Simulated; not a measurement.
All-electron atom: the fermium ion Fm20+ in [Hg] (the NIST ground configuration). All-electron calculation, scalar-relativistic Kohn-Sham, AM05, spin-polarised, spherical densities, finite nucleus; Fermi nuclear charge, rms radius 5.89 fm (estimated from 0.836 A^(1/3) + 0.57 fm). Program: a radial shooting solver on a logarithmic mesh with Libxc functionals.

Normalised radial functions P(r) = r R(r), r in bohr:

r,6s
0.001745,0.1580
0.001999,0.1673
0.00229,0.1761
0.002645,0.1845
0.00303,0.1911
0.003472,0.1959
0.004009,0.1983
0.004593,0.1974
0.005263,0.1925
0.006078,0.1820
0.006963,0.1663
0.007978,0.1441
0.009213,0.1127
0.01056,0.0753
0.01209,0.0303
0.01397,-0.0245
0.016,-0.0814
0.01833,-0.1403
0.02117,-0.2000
0.02426,-0.2479
0.02779,-0.2806
0.03209,-0.2903
0.03677,-0.2685
0.04212,-0.2117
0.04826,-0.1193
0.05574,0.0109
0.06386,0.1497
0.07316,0.2811
0.08449,0.3800
0.0968,0.4043
0.1109,0.3395
0.1281,0.1700
0.1467,-0.0605
0.1681,-0.3063
0.1942,-0.5028
0.2224,-0.5535
0.2548,-0.4296
0.2943,-0.1214
0.3372,0.2587
0.3863,0.6014
0.4461,0.7794
0.5111,0.6825
0.5856,0.3259
0.6763,-0.2310
0.7748,-0.7619
0.8877,-1.1367
1.017,-1.2609
1.175,-1.1243
1.346,-0.8371
1.542,-0.5212
1.78,-0.2572
2.04,-0.1070
2.337,-0.0354
2.699,-0.0083
3.092,-0.0016

6s: eigenvalue -425.93 eV, 5 radial nodes at r = 0.0131, 0.0551, 0.142, 0.308, 0.639 bohr, <r> = 1.02 bohr, 90 % of the charge inside 1.40 bohr.

The calculation behind this took 0.29 s on one thread (processor not recorded).
